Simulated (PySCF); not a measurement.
## Highest orbital energy against ionisation energy along group 16

Calculated with PySCF 2.14, no spin-orbit coupling. Each cell gives −ε(HOMO) / ΔSCF in eV; NIST values include spin-orbit coupling, (s) semi-empirical, (t) theoretical.

| species | UHF | LDA | PBE | PBE0 | r2SCAN | NIST (lowest levels) |
| --- | --- | --- | --- | --- | --- | --- |
| O(2+) (aug-cc-pVTZ-DK, spin-free X2C) | 55.751 / 54.578 | 44.953 / 55.382 | 45.037 / 55.233 | 47.870 / 55.269 | 46.098 / 55.572 | 54.936 (s) |
| S(2+) (aug-cc-pVTZ-DK, spin-free X2C) | 34.708 / 34.149 | 28.843 / 34.866 | 28.943 / 34.825 | 30.569 / 34.868 | 29.471 / 35.022 | 34.86 ± 0.04 (s) |
| Se(2+) (aug-cc-pVTZ-DK, spin-free X2C) | 31.447 / 31.001 | 26.314 / 31.757 | 26.276 / 31.565 | 27.765 / 31.631 | 26.799 / 31.829 | 31.697 ± 0.019 |
| Te(2+) (aug-cc-pVTZ-DK3, spin-free X2C) | 27.336 / 26.960 | 23.059 / 27.719 | 22.967 / 27.483 | 24.255 / 27.554 | 23.396 / 27.675 | 27.84 ± 0.04 |
| Po(2+) (aug-cc-pVTZ-DK3, spin-free X2C) | 25.980 / 25.635 | 21.961 / 26.399 | 21.826 / 26.135 | 23.058 / 26.207 | 22.234 / 26.288 | 27.3 ± 0.7 (s) |

Question: How far is −ε(HOMO) from ΔSCF on average for each method, and why?

Answer: UHF 0.58 eV; LDA -6.20 eV; PBE -6.04 eV; PBE0 -4.40 eV; r2SCAN -5.68 eV. Hartree-Fock orbital energies lack relaxation and so exceed the ΔSCF value; semilocal functionals have convex E(N) from self-interaction, so their HOMO lies far too high; exact exchange moves hybrids part of the way back.

Timing: 5 of the runs behind this (PySCF) needed 0.38 to 2.4 s of wall time each (median 1.2 s), on one thread of Arm Neoverse V2. The hosts were shared with other jobs. Work shared with other runs, such as the integrals, isn't counted.
